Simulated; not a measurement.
Exchange energies: the exact (Fock) value of the Kohn-Sham orbitals and density-functional approximations, as 100 (|E| - |E exact|)/|E exact|, negative where the magnitude is too small. Species: Md65+ [Kr]; Cl2+ [Ne] 3s2 3p3; C2+ [He] 2s2. All-electron calculation, non-relativistic Kohn-Sham, r2SCAN, spin-polarised, spherical densities, point nucleus; meta-GGA in the generalised Kohn-Sham scheme. Program: a radial shooting solver on a logarithmic mesh with Libxc functionals. Every spin shell is full or empty, so the densities are truly spherical. Functionals are evaluated on that one density, not self-consistently.

functional,Md65+,Cl2+,C2+
exact (hartree),-341.811,-26.9150,-4.31041
LDA,-4.68,-7.91,-12.89
PBEsol,-2.15,-3.50,-5.32
revPBE,-0.23,-0.17,+0.22
RPBE,-0.18,-0.03,+0.56
SOGGA,-2.17,-3.54,-5.47
G96,+0.45,+0.05,-0.19
EV93,-0.23,+1.15,+4.58
APBE,+0.31,+0.54,+0.55
revTPSS,-0.95,-0.51,+0.28
SCAN,+0.10,+0.26,-0.31
r2SCAN,-0.18,0.00,-0.38

Cost: 3 timed runs behind this needed 0.13 to 0.22 s of wall time each, on one thread (processor not recorded).
